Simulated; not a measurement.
All-electron atom: Cl V in [Ne] 3s2 3p0.75 4f0.25 (fractional occupations, a model configuration).

All-electron calculation, Dirac Kohn-Sham, PBE, spin-unpolarised, spherical densities, finite nucleus; open shells fill j = l - 1/2 first; Fermi nuclear charge, rms radius 3.3654 fm. Program: a radial shooting solver on a logarithmic mesh with Libxc functionals.

Energy parts (hartree):
part                       energy
total                  -456.26493
kinetic                 458.79773
electron-nucleus      -1057.53879
Hartree                 168.69972
exchange-correlation    -26.22359

Orbitals (lengths in bohr, moments of r in powers of bohr; <r^-3> diverges for s and p1/2):
orbital	occ.	eigenvalue (hartree)	<r^-3>	<1/r>	<r^2>	<r^4>
1s1/2	2	-103.6618	-	16.68	0.01113	0.0003199
2s1/2	2	-11.73391	-	3.326	0.2323	0.09684
2p1/2	2	-9.54412	-	3.239	0.2019	0.08638
2p3/2	4	-9.48104	102.4	3.214	0.2040	0.08808
3s1/2	2	-2.77789	-	1.037	2.058	6.500
3p1/2	0.75	-2.25626	-	0.9510	2.363	8.902
3p3/2	0	-2.24847	12.71	0.9470	2.378	9.009
4f5/2	0.25	-0.63231	0.05108	0.3147	14.83	334.5
4f7/2	0	-0.63229	0.05106	0.3147	14.83	334.6

The highest occupied level is 4f5/2 at -17.206 eV. The configuration is held as typed, so some empty levels lie below it. The electron density at the nucleus is 3605 e/bohr^3.

The run behind this needed 0.1 s of wall time on one thread (processor not recorded).
